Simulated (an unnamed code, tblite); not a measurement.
Removing an electron: [Cu(CN)2]- (CuC₂N₂⁻). The state is a singlet with charge -1. Geometry: r2SCAN-D4/def2-SVPD. The unnamed code, gas phase; energy differences of separate SCF runs; the oxidised species was run as a doublet alone.

```xyz
5

Cu    0.0029   -0.0026   -0.0002
C     0.2713    0.4256   -1.7922
N     0.4341    0.6975   -2.9214
C    -0.2683   -0.4278    1.7921
N    -0.4399   -0.6927    2.9217
```

The xTB rows come from tblite.

```
               level  −HOMO (eV)  vertical IE (eV)  −LUMO (eV)  HOMO–LUMO gap (eV)
            GFN2-xTB        3.88              8.07        1.28                2.61
r2SCAN-D4/def2-TZVPD        1.85              5.14       -2.79                4.63
  PBE0-D4/def2-TZVPD        3.16              5.15       -3.32                6.48
```

Task: Estimate the rows for GFN1-xTB, PBE-D4/def2-TZVPD.

Result: 
```
            level  −HOMO (eV)  vertical IE (eV)  −LUMO (eV)  HOMO–LUMO gap (eV)
         GFN1-xTB        6.30              9.10        2.39                3.91
PBE-D4/def2-TZVPD        1.78              5.19       -2.57                4.34
```

Relaxing the oxidised species (r2SCAN-D4/def2-SVPD) changes its energy by 0.00 eV at PBE-D4/def2-TZVPD, so the adiabatic ionisation energy to this nearest minimum is 5.18 eV. At PBE0-D4/def2-TZVPD it is 5.13 eV.   Raw xTB energy differences between charge states are shifted by several eV; the methods need an empirical correction for them.

Time and hardware: timed runs behind this (inputs of 5 atoms), on Arm Neoverse V2. For example: r2SCAN-D4/def2-TZVPD single point in the unnamed code (2 runs), 3.1 to 17 s each on 4 threads. The hosts were shared, so the times are rough. The unnamed code was a development build.
